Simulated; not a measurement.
A geometry optimisation was started from the structure below. [B3H4O3]+ (intended: SMILES B1OB[OH+]BO1), positions of B5 and O6 exchanged.

```xyz
10

B     -1.0596     1.1757    -0.2758
O     -1.4541    -0.1238    -0.0909
B     -0.6601    -1.1350     0.1503
O      0.7533    -0.8358     0.2036
B      0.2887     1.4180    -0.2201
O      1.2170     0.5202    -0.0080
H     -1.8273     2.0234    -0.4866
H     -1.0093    -2.2337     0.3175
H      1.3883    -1.5382     0.4062
H      2.3632     0.7291     0.0039
```
Charge +1, spin multiplicity 1.

Q: Where does a relaxation with PBE0/def2-TZVP, restricted take it?

A: After 20 energy evaluations the energy has fallen by 10.90 eV and it rearranges, SMILES OB1BOB[OH+]1. Against the start: No longer counted as bonds: O4–O6 (1.45 → 2.35 Å). Newly counted as bonds: O4–B5 (2.34 → 1.50 Å), O6–H10 (1.17 → 0.96 Å). The end point (Cs): minimum.

Final geometry:
```xyz
10

B     -0.9803     1.0042    -0.2507
O     -1.6866    -0.1807    -0.0833
B     -0.9396    -1.2682     0.1665
O      0.4765    -0.9191     0.2001
B      0.6742     0.5462    -0.0533
O      1.9294     0.9091    -0.0327
H     -1.5488     2.0168    -0.4747
H     -1.2663    -2.3865     0.3485
H      1.1907    -1.5573     0.3658
H      2.1510     1.8354    -0.1861
```

Another start of this set ends 1.44 eV lower at this level (the intended structure, SMILES B1OB[OH+]BO1; C2v). Bonds are judged by distance (1.2 times the sum of covalent radii, 1.32 for bridging hydrogen, 1.5 where pieces are held stiffly; atoms across a flat four-ring of two O, N, S or halogen bridges, and doubly bridged s-block atoms, are not joined).
